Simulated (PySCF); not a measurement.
Excitations are Tamm–Dancoff values on a coarser integration grid. The basis has no diffuse functions, so Rydberg states are missing or too high.

Z-matrix (Å, degrees):
```
Si
O 1 1.6597
H 2 0.9586 1 117.30
H 1 1.4961 2 110.94 3 62.94
Si 1 2.3384 4 108.91 2 -117.61
H 5 1.4872 1 110.54 4 -176.34
H 5 1.4875 6 109.03 1 123.05
H 5 1.4893 6 108.57 7 118.45
Si 1 2.3484 4 107.04 2 122.88
H 9 1.4882 1 111.08 4 174.20
H 9 1.4890 10 108.73 1 120.66
H 9 1.4910 10 108.16 11 117.51
```
Charge 0, spin multiplicity 1.

### Question
What T1 excitation (TDA), HOMO, brightest of the four lowest singlets (TDA), total energy, dipole moment, S1–T1 gap (TDA), S1 oscillator strength and S1 excitation (TDA) does PBE-D3(BJ)/def2-TZVP // PBE0-D3(BJ)/def2-TZVP in PySCF give?

### Answer

```json
{
  "T1 excitation (TDA)": "4.55 eV",
  "HOMO": "-6.50 eV",
  "brightest of the four lowest singlets (TDA)": "6.08 eV",
  "total_energy": "-948.0644 Ha",
  "dipole_moment": "1.20 D",
  "S1–T1 gap (TDA)": "0.60 eV",
  "S1 oscillator strength": "0.017",
  "S1 excitation (TDA)": "5.15 eV"
}
```
